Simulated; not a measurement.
Spin states of RuF6 ([F][Ru]([F])([F])([F])([F])[F]). Each multiplicity (1, 3, 5) was relaxed separately from this start (or a copy with other small noise):

```xyz
7

Ru    -0.0192    -0.0256     0.0094
F      1.0951    -0.4122    -1.3925
F     -1.0920     0.4680     1.4118
F     -1.1470     0.7863    -1.1764
F     -0.8946    -1.6001    -0.2427
F      0.8905     1.5933     0.1991
F      1.1672    -0.8098     1.1912
```

Charge 0. Energies are electronic, without zero-point terms. Only these multiplicities were tried. The multiplicity alone is fixed; the spatial state is the one that the search reached.

Results with PBE0/def2-TZVP with def2 ECPs (unrestricted):

| state | ΔE (kcal/mol) | <S²> | point group | bonding | Hessian |
|---|---|---|---|---|---|
| broken-symmetry M_S = 0 state | 7.0 | 1.00 | D2h | same bonds, octahedral | minimum |
| triplet | 0.0 | 2.01 | D3d | same bonds, octahedral | minimum |
| quintet | 20.6 | 6.02 | C2v | same bonds, six-coordinate with largest angles of 175° and 162° | minimum |

- broken-symmetry M_S = 0 state: distances Ru1–F2 1.797 Å, Ru1–F3 1.797 Å, Ru1–F4 1.813 Å, Ru1–F5 1.813 Å, Ru1–F6 1.813 Å, Ru1–F7 1.813 Å; angles at Ru1 89, 89, 90, 90, 90, 90, 90, 90, 90, 90, 91, 91, 180, 180, 180°.
- triplet: distances Ru1–F2 1.807 Å, Ru1–F3 1.807 Å, Ru1–F4 1.807 Å, Ru1–F5 1.807 Å, Ru1–F6 1.807 Å, Ru1–F7 1.807 Å; angles at Ru1 89, 89, 89, 89, 89, 89, 91, 91, 91, 91, 91, 91, 180, 180, 180°.
- quintet: distances Ru1–F2 1.798 Å, Ru1–F3 1.976 Å, Ru1–F4 1.823 Å, Ru1–F5 1.798 Å, Ru1–F6 1.976 Å, Ru1–F7 1.823 Å; angles at Ru1 60, 88, 88, 88, 88, 92, 92, 92, 92, 96, 102, 102, 162, 162, 175°.

Spin–orbit coupling is left out, which matters for heavy atoms.
broken-symmetry M_S = 0 state: With <S²> = 1.00, this M_S = 0 solution mixes singlet and triplet and is not a pure singlet.
